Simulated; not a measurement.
## Telling isomers of C2H6ClFGe apart by their spectra

These gas-phase data were calculated for one isomer of C2H6ClFGe at B3LYP-D3(BJ)/def2-SVP (harmonic, unscaled wavenumbers; equilibrium rotational constants with average atomic masses):

* rotational constants: 3.021, 2.035, 1.911 GHz
* all wavenumbers above 1500 cm⁻¹: 3160, 3160, 3150, 3149, 3048, 3047

Candidates:

(1) `FC[CH2][GeH2][Cl]`, a singlet
(2) `[CH3][Ge]([CH3])([F])[Cl]`, a singlet
(3) `C[CH2][Ge@H]([F])[Cl]`, a singlet

Q: Assign the data to one candidate and say why.

A: Candidate (2). No mode falls between 1900 and 2250 cm⁻¹, where the Ge–H stretch of (1), (3) would stand.

The same quantities for all candidates:

```tsv
	rotational constants (GHz)	wavenumbers above 1500 cm⁻¹	E above the lowest, B3LYP-D3(BJ)/def2-SVP (kcal/mol)
(1)	3.281, 1.634, 1.298	3112, 3092, 3049, 3034, 2164, 2138	42.9
(2)	3.021, 2.035, 1.911	3160, 3160, 3150, 3149, 3048, 3047	0.0
(3)	2.819, 2.221, 1.395	3123, 3111, 3100, 3048, 3031, 2154	10.9
```

Each candidate is one conformer. Programs: an electronic-structure code.

Cost: 6 timed runs behind this (inputs of 11 atoms) took 22 s to 3 min of wall time each (median 1.8 min), on 2 threads of Arm Neoverse V1. Launch command: `dft run input.yaml --threads 2 --pin off --max-ram 4350MiB --events-out events.jsonl --progress --plain --runs-dir runs`. The hosts were shared with other jobs. The program was a development build.
